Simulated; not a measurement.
The numbers below are computed, except where a source is named.
Neutral darmstadtium, 110 electrons, occupied as [Rn] 5f14 6d9 7p1 (a chosen configuration; the ground configuration is not known). Code: a radial shooting solver on a logarithmic mesh with Libxc functionals. Model: scalar-relativistic Kohn-Sham, LDA (Slater exchange, Perdew-Wang correlation), spin-polarised, spherical densities, point nucleus; open shells are filled with parallel spins first (spin-orbit coupling, left out, can overturn this in heavy ions).

Normalised radial functions P(r) = r R(r), r in bohr:

r,6d down
0.002013,0.0001
0.002794,0.0003
0.00391,0.0008
0.005428,0.0018
0.007535,0.0041
0.01046,0.0091
0.01452,0.0195
0.02032,0.0406
0.02821,0.0766
0.03916,0.1289
0.05436,0.1819
0.07546,0.1888
0.1047,0.0865
0.1466,-0.1269
0.2035,-0.2645
0.2825,-0.1022
0.3921,0.2676
0.5443,0.3663
0.7556,-0.0426
1.057,-0.5953
1.468,-0.8142
2.038,-0.6806
2.829,-0.4105
3.927,-0.1830
5.451,-0.0579
7.628,-0.0112
10.59,-0.0012
14.7,-0.0001

6d down: eigenvalue -7.727 eV, 3 radial nodes at r = 0.121, 0.310, 0.737 bohr, <r> = 1.89 bohr, 90 % of the charge inside 2.92 bohr.

Run time: the run behind this took 0.57 s of wall time on one thread (processor not recorded).
